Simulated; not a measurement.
Kinetic energies: the exact non-interacting value of the Kohn-Sham orbitals and orbital-free approximations, as 100 (|E| - |E exact|)/|E exact|, negative where the magnitude is too small. Species: Cm+ [Rn] 5f7 7s2; Lu2+ [Xe] 4f14 6s1; Ge3+ [Ar] 3d10 4s1; Ra [Rn] 7s2; Ar3+ [Ne] 3s2 3p3. Calculated with a radial shooting solver on a logarithmic mesh with Libxc functionals: non-relativistic Kohn-Sham, exchange-only B88, spin-polarised, spherical densities, point nucleus. Every spin shell is full or empty, so the densities are truly spherical. Functionals are evaluated on that one density, not self-consistently.

| functional | Cm+ | Lu2+ | Ge3+ | Ra | Ar3+ |
|---|---|---|---|---|---|
| exact (hartree) | 28392.7 | 13851.9 | 2073.50 | 23094.3 | 523.851 |
| Thomas-Fermi | -4.34 | -4.86 | -6.18 | -4.46 | -7.11 |
| von Weizsacker | -66.71 | -63.10 | -51.67 | -65.72 | -40.98 |
| TF + vW | +28.95 | +32.04 | +42.15 | +29.82 | +51.91 |
| TF + vW/9 | -0.64 | -0.76 | -0.81 | -0.65 | -0.55 |
| TF + vW/5 | +2.32 | +2.52 | +3.48 | +2.39 | +4.70 |
| LC94 | +0.04 | -0.05 | -0.05 | +0.04 | +0.16 |
| APBEK | +0.06 | -0.01 | +0.03 | +0.06 | +0.28 |
| revAPBEK | +0.18 | +0.13 | +0.26 | +0.19 | +0.62 |
| Perdew 92 | -0.63 | -0.75 | -0.80 | -0.65 | -0.53 |
| Thakkar | -0.81 | -0.80 | -0.53 | -0.79 | -0.09 |
| Pearson | -0.77 | -0.93 | -1.22 | -0.79 | -1.47 |
| LKT | +14.87 | +16.61 | +22.84 | +15.36 | +29.54 |
| PG1 | +11.57 | +12.95 | +18.08 | +11.96 | +23.86 |
| DePristo-Kress | -0.19 | -0.25 | -0.15 | -0.19 | +0.07 |
| Ernzerhof | -0.45 | -0.54 | -0.44 | -0.45 | +0.05 |

Run times: 5 timed runs behind this needed 0.18 to 0.49 s of wall time each (median 0.42 s), on one thread (processor not recorded).
